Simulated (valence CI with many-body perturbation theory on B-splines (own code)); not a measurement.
## The 33-electron sequence from As to Mc82+

Level of theory: configuration interaction combined with many-body perturbation theory (CI+MBPT): five valence electrons over a frozen Dirac-Fock core [Ar] 3d10, radial functions for each j: 9 s, 9 p, 8 d, 6 f, 3 g, 1 h, with the one-electron correlation potential Σ1, the two-electron term Σ2, the three-electron term Σ3, Breit, model QED; selected CI, second order for the rest, scaled by the run's own slope (own B-spline code, finite nucleus). Basis and details of the method differ along the sequence, and some ions are missing.

Excitation energies in eV above the lowest level of each ion. Labels name the leading LS component, so a column can jump where levels mix; a blank means that no level of the computed list carries the label, and where several do, the lowest of them is shown. The ionisation energies from NIST are mostly theoretical or semi-empirical. By estimate, excited configurations hold to about 0.1 % in light ions and 0.5 % in heavy ones, terms of the ground configuration to 0.5 to 2 %, and small fine-structure intervals to 10 cm⁻¹ or more; near the neutral end and where shells cross, configurations can be misplaced by 0.1 to 0.6 eV.

| Ion | Lowest level | IE (eV) | IE, NIST (eV) | 4s2.4p3 2P°_3/2 | 4s2.4p3 2D°_5/2 | 4s.4p4 4P_5/2 | 4s.4p4 2S_1/2 | 4s.4p4 2P_3/2 | 4s2.4p2.4d 4D_1/2 | 4s2.4p2.4d 2G_7/2 |
| --- | --- | --- | --- | --- | --- | --- | --- | --- | --- | --- |
| As | 4s2.4p3 4S°_3/2 | 9.7579 | 9.78855 | 2.317 | 1.359 |  |  |  |  |  |
| Sr5+ | 4s2.4p3 4S°_3/2 | 88.296 | 88 ± 2 | 5.421 | 2.932 | 18.97 | 26.86 | 26.73 | 30.52 | 33.34 |
| Ru11+ | 4s2.4p3 4S°_3/2 | 245.8 | 245 ± 2.5 | 11.11 | 5.466 | 32.68 | 45.56 | 46.29 | 54.39 |  |
| In16+ | 4s2.4p3 4S°_3/2 | 426.51 | 425 ± 3 | 19.86 | 9.554 | 46.40 | 64.64 | 65.74 | 76.15 | 82.69 |
| Xe21+ | 4s2.4p3 4S°_3/2 | 651.62 | 650 ± 4 | 34.17 | 16.49 | 63.26 |  | 90.84 | 99.01 | 110.1 |
| Pr26+ | 4s2.4p3 2P°_3/2 | 920.98 | 920 ± 4 | 0 | 27.19 | 84.18 |  | 121.1 | 128.0 | 142.2 |
| Gd31+ | 4s2.4p3 2P°_3/2 | 1234.7 | 1233 ± 4 | 0 | 42.77 | 110.2 | 123.3 | 169.8 | 156.1 | 161.1 |
| Tm36+ | 4s2.4p3 2P°_3/2 | 1593 | 1591 ± 5 | 0 | 64.64 | 142.1 | 158.4 | 160.9 | 195.8 | 200.4 |
| W41+ | 4s2.4p3 2P°_3/2 | 1996.4 | 1994.8 ± 2 | 0 | 94.55 | 176.7 | 202.1 | 204.2 | 243.0 | 247.9 |
| Au46+ | 4s2.4p3 2P°_3/2 | 2445.2 | 2443 ± 4 | 0 | 134.6 | 241.0 | 256.6 | 258.6 | 300.6 | 305.9 |
| At52+ | 4s2.4p3 2P°_3/2 | 3044.6 | 3042 ± 4 | 0 | 200.1 | 321.9 | 340.2 | 342.2 | 387.2 | 393.1 |
| Th57+ | 4s2.4p3 2P°_3/2 | 3595.6 | 3593 ± 6 | 0 | 273.1 | 409.0 | 429.2 | 431.2 | 478.3 | 484.6 |
| Es66+ | 4s2.4p3 2P°_3/2 | 4707.4 | 4700 ± 40 | 0 | 462.7 | 626.6 | 649.9 | 651.7 | 701.5 | 708.5 |
| Rf71+ | 4s2.4p3 2P°_3/2 | 5393.2 | 5390 ± 60 | 0 | 612.0 | 792.3 | 817.2 | 818.9 | 870.2 | 877.5 |
| Mt76+ | 4s2.4p3 2P°_3/2 | 6128.7 | 6130 ± 110 | 0 | 805.7 | 1001 | 1027 | 1029 | 1083 | 1090 |
| Mc82+ | 4s2.4p3 2P°_3/2 | 7077.9 |  | 0 | 1113 | 1325 | 1353 | 1355 | 1415 | 1423 |

Task: Does the computed ground configuration or its J change in this range?

Result: No, it stays 4s2.4p3 with J = 3/2; its leading component is 94 % 4S° at the start and 50 % 2P° at the end, where the leading jj configuration holds 100 %.

Shares of the ionisation energy in eV, for some of the ions:

```csv
Ion,Σ1,Σ2,Σ3,Breit,QED
As,0.246,-0.141,-0.00338,0.00300,0.00180
Ru11+,0.975,-0.108,-0.125,-0.0710,0.00186
Xe21+,1.26,0.0323,-0.201,-0.313,-0.00585
Gd31+,1.43,0.144,-0.259,-0.748,-0.0355
W41+,1.55,0.264,-0.306,-1.44,-0.116
At52+,1.64,0.396,-0.353,-2.54,-0.298
Es66+,1.73,0.613,-0.417,-4.50,-0.786
Mt76+,1.78,0.823,-0.472,-6.29,-1.43
```

Timing: 16 timed runs behind this took 2.7 to 17 min of wall time each (median 4.3 min), on one thread of various AMD EPYC, Arm Neoverse and Intel Xeon processors. The hosts were shared with other jobs.
